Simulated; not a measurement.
All-electron atom: the titanium ion Ti3+ in [Ar] 3d1. Method: non-relativistic Kohn-Sham, exchange-only LDA, spin-polarised, spherical densities, point nucleus; open shells are filled with parallel spins first; computed with a radial shooting solver on a logarithmic mesh with Libxc functionals.

Normalised radial functions P(r) = r R(r), r in bohr:

r	3s up
0.00229	0.0485
0.002982	0.0622
0.003852	0.0788
0.005016	0.1000
0.006479	0.1249
0.008437	0.1556
0.0109	0.1898
0.01419	0.2286
0.01848	0.2684
0.02387	0.3028
0.03108	0.3260
0.04015	0.3251
0.05228	0.2852
0.06753	0.1942
0.08794	0.0380
0.1145	-0.1726
0.1479	-0.3917
0.1926	-0.5592
0.2488	-0.5730
0.324	-0.3585
0.4185	0.0663
0.5449	0.5995
0.7096	1.0083
0.9166	1.1095
1.193	0.9002
1.542	0.5520
2.007	0.2405
2.593	0.0735
3.377	0.0133
4.397	0.0013
5.68	0.0001
7.396	0.0000

3s up: eigenvalue -92.697 eV, 2 radial nodes at r = 0.0926, 0.404 bohr, <r> = 1.00 bohr, 90 % of the charge inside 1.50 bohr.

The calculation behind this took 0.15 s of wall time on one thread (processor not recorded).
